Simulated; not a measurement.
The numbers below are computed, except where a source is named.
Sg15+, 91 electrons, occupied as [Hg] 5f5 6p4 7p2 (not the ground configuration). Level of theory: Dirac Kohn-Sham, LDA (Slater exchange, Perdew-Wang correlation), spin-unpolarised, spherical densities, finite nucleus; open shells fill j = l - 1/2 first; Fermi nuclear charge, rms radius 5.97 fm (estimated from 0.836 A^(1/3) + 0.57 fm) (a radial shooting solver on a logarithmic mesh with Libxc functionals).

X-ray form factor f0, the Fourier transform of the density (f0(0) = 91):

| sin(theta)/lambda (1/angstrom) | f0 (electrons) |
|---|---|
| 0.05 | 90.506 |
| 0.1 | 89.080 |
| 0.15 | 86.871 |
| 0.2 | 84.087 |
| 0.25 | 80.940 |
| 0.3 | 77.614 |
| 0.4 | 70.914 |
| 0.5 | 64.553 |
| 0.6 | 58.739 |
| 0.8 | 49.143 |
| 1 | 42.094 |
| 1.25 | 35.535 |
| 1.5 | 30.376 |
| 2 | 22.594 |

Run time: the run behind this took 0.18 s (wall time) on one thread (processor not recorded).
